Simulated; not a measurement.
A set of 12 reactions (isomerisation), with CCSD(T)/CBS values in kJ/mol:

```
                                       reaction      ΔE
`[CH3][GeH]1[CH2][CH2]1` → `C[CH]1[CH2][GeH2]1`    25.8
                `CC(F)[SiH2]F` → `C[SiH2]C(F)F`   163.4
                  `OCN[SiH2]F` → `NC(F)O[SiH3]`   144.0
             `N[Si]1(F)CO1` → `O/C(F)=N/[SiH3]`   235.0
                      `COC1C=CO1` → `C#COC(C)O`     1.9
  `F[SiH2]C1C[SiH2]1` → `F[C@H]1C[Si@H]1[SiH3]`   246.8
              `CC(F)([SiH3])Br` → `FC[SiH2]CBr`    -9.2
                              `CCCBN` → `CCBNC`    25.9
                  `CNB(F)[SiH3]` → `NC[SiH2]BF`   164.6
                  `CCCCC(=O)O` → `CC(C)(C)OC=O`    40.5
                       `CC(=N)CF` → `NC1(F)CC1`    37.2
               `O[SiH2]/N=C/F` → `C=N[SiH](O)F`  -181.9
```

Gas-phase electronic energies from the program, PBE0-D4/def2-TZVP geometries. CCSD(T)/CBS is the MP2 limit (def2-TZVPP, def2-QZVPP) plus CCSD(T) − MP2 in def2-TZVPP, frozen cores. Double bonds are as drawn, so ΔE can hold a change between cis and trans. Functionals use def2-TZVPP. B3LYP here is the variant with VWN-RPA as its local correlation; programs differ in this. For Br, Ge outer-core shells are correlated without core-valence functions, which leaves a few kJ/mol of doubt a bond. Scalar relativity is left out up to krypton. One conformer a species, not always the lowest.

Question: Give the mean, mean absolute and largest difference (level minus CCSD(T)/CBS, kJ/mol) for: PBE-D4, B3LYP-D4, ωB97M-V, B2PLYP, r2SCAN, PBE0, HF/def2-TZVPP, MP2/def2-TZVPP, SCS-MP2/def2-TZVPP, HF/def2-QZVPP, MP2/def2-QZVPP, SCS-MP2/def2-QZVPP, HF/CBS(def2), CCSD/CBS(def2). (Estimate.)

Answer: Computed: 
```
             level  mean  mean absolute  largest
            PBE-D4  -5.9           15.0    -39.6
          B3LYP-D4  -4.0            8.0    -27.0
           ωB97M-V  -2.8            6.1    -15.8
            B2PLYP  -2.0            5.3    -17.7
            r2SCAN  -3.2            9.4    -20.3
              PBE0  -4.5           12.8    -27.3
     HF/def2-TZVPP  -4.6           10.0    -42.0
    MP2/def2-TZVPP   1.6            3.8     14.2
SCS-MP2/def2-TZVPP   0.3            2.9      9.1
     HF/def2-QZVPP  -3.9            9.9    -37.7
    MP2/def2-QZVPP   2.8            5.4     18.4
SCS-MP2/def2-QZVPP   1.5            2.6     13.3
      HF/CBS(def2)  -3.8            9.9    -37.2
    CCSD/CBS(def2)   0.1            2.0      3.7
```

The largest T1 diagnostic in the set is 0.013, for `COC1C=CO1` (customary mark 0.02).

CCSD(T)/CBS is a level of theory with its own doubt, and the functionals carry their triple-zeta basis error, so these figures describe this set and don't rank the functionals.

Wall times of runs on species here (9 to 17 atoms): PBE-D4/def2-TZVPP single point (24 runs), 1.7 to 6.5 s each on 2 to 4 threads, plus one NVIDIA H100 GPU for 2 of the runs; B97M-V/def2-TZVPP single point (10 runs), 4.8 to 22 s each on 2 to 4 threads, plus one NVIDIA H100 GPU for 2 of the runs; MP2/def2-QZVPP single point (24 runs), 4.8 to 48 s each on 2 to 4 threads, plus one NVIDIA H100 GPU for 4 of the runs; PBE0-D4/def2-TZVP vibrational analysis (8 runs), 89 s to 6.3 min each on 2 to 4 threads. They ran on various AMD EPYC, Arm Neoverse and Intel Xeon processors (where recorded). Some hosts and some GPUs were shared, so the times are rough. The program was a development build.
